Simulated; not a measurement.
Valence configurations of U (all share [Rn]). Calculated with a radial shooting solver on a logarithmic mesh with Libxc functionals: Dirac Kohn-Sham, PBEsol, spin-unpolarised, spherical densities, point nucleus; open shells are shared between the two j in proportion to 2j + 1. Energies are relative to 5f3 6d1 7s2; eigenvalues in eV.

| valence | E (eV) | e(5f5/2) | e(5f7/2) | e(6d3/2) | e(6d5/2) | e(7p1/2) |
|---|---|---|---|---|---|---|
| 5f3.5 6d0.5 7s2 | -0.197 | -2.369 | -1.584 | -2.258 | -1.817 | - |
| 5f3 6d1 7s2 | 0.000 | -3.720 | -2.890 | -2.661 | -2.167 | - |
| 5f4 7s2 | 0.048 | -1.213 | -0.474 | - | - | - |
| 5f2.5 6d1.5 7s2 | 0.702 | -5.187 | -4.314 | -3.077 | -2.529 | - |
| 5f3 7s2 7p1 | 1.559 | -6.061 | -5.216 | - | - | -2.511 |
| 5f3 6d1 7s1.5 7p0.5 | 1.562 | -4.402 | -3.569 | -3.210 | -2.694 | -1.956 |
| 5f3 6d2 7s1 | 1.979 | -2.934 | -2.113 | -2.189 | -1.735 | - |
| 5f4 6d1 7s1 | 2.294 | -0.772 | -0.041 | -1.631 | -1.265 | - |
| 5f3 6d1 7s1 7p1 | 3.166 | -5.049 | -4.214 | -3.720 | -3.183 | -2.286 |
| 5f1 6d3 7s2 | 6.247 | -10.019 | -9.021 | -4.333 | -3.620 | - |

NIST lists [Rn] 5f3 6d1 7s2 as the ground configuration; this level of theory puts 5f3.5 6d0.5 7s2 lower, by 0.197 eV. The energies are those of spherical spin-averaged densities, not of single terms.

Timing: 10 timed runs behind this took 0.29 to 0.49 s of wall time each (median 0.32 s), on one thread (processor not recorded).
